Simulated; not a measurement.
`FC=C([SiH3])[SiH3]` at its PBE0-D4/def2-TZVP geometry, where that method's forces vanish. Total charge 0; spin multiplicity 1.

```xyz
12

F    -2.0397    1.2087   -1.1334
C    -0.7799    0.7648   -1.2081
C    -0.1623    0.1448   -0.2124
Si    1.5903   -0.3913   -0.5284
Si   -0.9709   -0.1947    1.4349
H    -0.3601    0.9884   -2.1861
H     1.7179   -1.8635   -0.3658
H     2.5134    0.2579    0.4392
H     1.9775   -0.0112   -1.9136
H    -1.0053   -1.6645    1.6567
H    -0.1348    0.4087    2.5063
H    -2.3462    0.3519    1.5106
```

Problem. What forces (eV/Å) does ωB97M-V/def2-TZVPP give on these atoms? (Best estimate.)

Solution. The program gave:
```
F1  -0.274  0.087  0.037
C2   0.375 -0.129 -0.030
C3  -0.038  0.043 -0.076
Si4  0.180 -0.053 -0.036
Si5 -0.105 -0.026  0.166
H6  -0.037 -0.018  0.081
H7  -0.018  0.169 -0.018
H8  -0.109 -0.073 -0.110
H9  -0.052 -0.039  0.155
H10  0.006  0.168 -0.030
H11 -0.091 -0.068 -0.126
H12  0.164 -0.062 -0.013
```

Wall-clock times of runs on this molecule (12 atoms): PBE0-D4/def2-TZVPP single point, 3.6 s; PBE0-D4/def2-TZVP vibrational analysis, 3 min. They ran on 4 threads of Arm Neoverse V1. The hosts were shared with other jobs. The program was a development build.
